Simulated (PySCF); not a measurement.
## Assignment exercise: C₄H₁₂AuPS

Bonds: Au1-S2, Au1-C16, S2-P3, P3-C4, P3-C5, P3-C6. C4 carries H7, H8, H9; C5 carries H10, H11, H12; C6 carries H13, H14, H15; C16 carries H17, H18, H19.

- geometry from PBE0-D3(BJ)/def2-SVP
- shieldings: GIAO PBE0/pcSseg-1 (def2-TZVP on Au)
- program: PySCF
- rapidly exchanging positions averaged, scalar relativity only through the core potential, single conformer, no solvent

References, each an isolated molecule treated in the same way: ¹³C (σ = 184.41 ppm) and ¹H (σ = 31.27 ppm) against TMS.

(1) Assign these signals to the numbered atoms. ¹³C{¹H} NMR (computed): δ 24.5, -5.4.

(2) Assign these signals to the numbered atoms. ¹H NMR (400 MHz, computed): δ 1.71 (m, 9H), 0.23 (s, 3H).

Answers

(1) 
24.5 → C4/C5/C6, carbon bonded to P, 3 H
-5.4 → C16, carbon bonded to Au, 3 H

(2) 
```tsv
δ (ppm)	atoms	environment	reason
1.71	H7/H8/H9/H10/H11/H12/H13/H14/H15	hydrogen on a carbon bonded to P	–
0.23	H17/H18/H19	hydrogen on a carbon bonded to Au	–
```

Au is described by an effective core potential, so it has no shielding of its own here; spin–orbit effects on the atoms bonded to it, which can be large, are absent, and the values of these neighbours are rough. Splittings by ³¹P in the carbon and heteronuclear signals aren't shown, as no couplings were computed. Shifts are as computed, not scaled to solution data. Of 1211 compounds with measured shifts, 218 miss one by over three times the rms of a fit or turn the order of signals round; such compounds aren't used in these exercises. Multiplicities follow the n + 1 count of equivalent neighbours, as no J values were calculated; m marks all less simple cases, F and P coupling included.

Timing: the PBE0/pcSseg-1 Au:def2-TZVP NMR shielding run behind this (19 atoms in its input) took 2.9 min on one thread of Intel Xeon at 2.5 GHz, with a peak memory of 1.2 GiB. The host was shared, so the time is rough.
